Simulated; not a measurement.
Species: F III. Configuration: 1s1 2s2 2p3 3p1 (not the ground configuration).

All-electron calculation, scalar-relativistic Kohn-Sham, LDA (Slater exchange, Perdew-Wang correlation), spin-unpolarised, spherical densities, finite nucleus; Fermi nuclear charge, rms radius 2.8976 fm. Program: a radial shooting solver on a logarithmic mesh with Libxc functionals.

Energy parts (hartree):
part                      energy
total                  -69.96160
kinetic                 69.76932
electron-nucleus      -161.43239
Hartree                 27.95010
exchange-correlation    -6.24862

Orbitals (lengths in bohr, moments of r in powers of bohr; <r^-3> diverges for s and p1/2; r(90%) holds 90 % of the orbital's charge):
orbital  occ.  eigenvalue (hartree)  r(90%)  <r^-3>     <r>
1s          1             -29.30691   0.306       -  0.1713
2s          2              -3.18425    1.31       -  0.8389
2p          3              -2.56965    1.27   15.51  0.7644
3p          1              -0.60841    4.18   1.756   2.793

The highest occupied level is 3p at -16.556 eV. The electron density at the nucleus is 266.2 e/bohr^3 (large components only). Summed over all electrons, <r^2> = 12.88 bohr^2, which gives a Langevin (diamagnetic) susceptibility term of -10.2 x 10^-6 cm^3/mol. The density falls to 0.001 e/bohr^3 at r = 3.85 bohr.

Cost: the calculation behind this took 0.06 s (wall time) on one thread (processor not recorded).
